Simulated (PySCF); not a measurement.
Cf⁶⁷⁺ (californium, charge +67) across methods

[Ar] 3d10 4s2 4p1, 2P determinant. Calculation: PySCF 2.14, in an even-tempered Gaussian basis (17 s from 11 bohr⁻², ratio 2.5; 11 p from 14 bohr⁻², ratio 2.5; 7 d from 26 bohr⁻², ratio 2.5; 4 f from 67 bohr⁻², ratio 2.7; 4 g from 100 bohr⁻², ratio 2.7); no relativity, point nucleus.

```csv
method,E (hartree),mean ε 4s α (eV),mean ε 4s β (eV),mean ε 4p α (eV),Σ⟨r²⟩ (bohr²),⟨S²⟩
r2SCAN0,-25822.98,-4709.0,-4697.0,-4591.6,0.7311,0.751
UHF,-25821.67221,-4734.5,-4716.6,-4616.0,0.7311,0.751
r2SCAN,-25822.81,-4700.1,-4689.9,-4583.1,0.7312,0.751
LDA,-25810.31,-4698.9,-4692.2,-4581.5,0.7310,0.750
PBE,-25822.01,-4698.9,-4691.7,-4581.7,0.7307,0.750
PBE0,-25822.37,-4708.1,-4698.3,-4590.5,0.7308,0.750
revPBE,-25822.57,-4698.4,-4690.7,-4581.6,0.7307,0.750
```

A non-relativistic calculation at this Z misses sizeable relativistic shifts. Spin-orbit coupling, absent here, splits the open shell strongly.
